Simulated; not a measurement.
`FC(Cl)=[Se]` + `N[SiH3]` → `[SiH3]NC(Cl)=[Se]` + H–F  (substitution at a C–F bond)

Calculated with an electronic-structure code (gas phase, PBE0-D4/def2-TZVP geometries, no zero-point term in ΔE). CCSD(T)/CBS is the MP2 limit (def2-TZVPP, def2-QZVPP) plus CCSD(T) − MP2 in def2-TZVPP, frozen cores. This one scheme is used for every species. DFT in def2-TZVPP. For Se outer-core shells are correlated without core-valence functions, which leaves a few kJ/mol of doubt a bond. Scalar relativity is left out up to krypton. One conformer a species, not always the lowest.

CCSD(T)/CBS gives -0.95 eV.

**Question.** Another level gave -1.01 eV. Which?
A. BLYP-D4/def2-TZVPP
B. MP2/def2-TZVPP
C. SCS-MP2/def2-TZVPP
D. revPBE/def2-TZVPP

**Answer.** B. MP2/def2-TZVPP -1.01, SCS-MP2/def2-TZVPP -0.91, BLYP-D4 -0.83, revPBE -0.69 eV.

Largest T1 diagnostic among the species: 0.016.

The D4 term adds −0.16 eV with B3LYP and −0.08 eV with PBE0; it sums over pairs of atoms, weighted by their polarisabilities, and B3LYP, whose exchange is more repulsive, gets the larger term. Leaving LDA and LC-ωPBE aside and taking each functional with its dispersion term where it has one, the values, not all of them listed here, spread over 0.20 eV, from PBE-QIDH to B97M-V. LDA lies −0.13 eV from PBE without D4.

B3LYP here is the variant with VWN-RPA as its local correlation; programs differ in this.

CCSD(T)/CBS has its own doubt, a few kJ/mol and more with outer-core shells, so smaller differences from it don't rank the levels.

Wall times of runs on species here (2 to 9 atoms): BLYP-D4/def2-TZVPP single point (4 runs), 0.15 to 2.4 s each; B97M-V/def2-TZVPP single point (4 runs), 0.45 to 9.5 s each; CCSD(T)/def2-TZVPP single point (4 runs), 0.25 s to 4.8 min each; CCSD(T)/def2-QZVPP single point (2 runs), 0.75 to 49 s each. They ran on 2 to 4 threads of various Arm Neoverse and Intel Xeon processors (where recorded). Some hosts were shared with other jobs. The program was a development build.
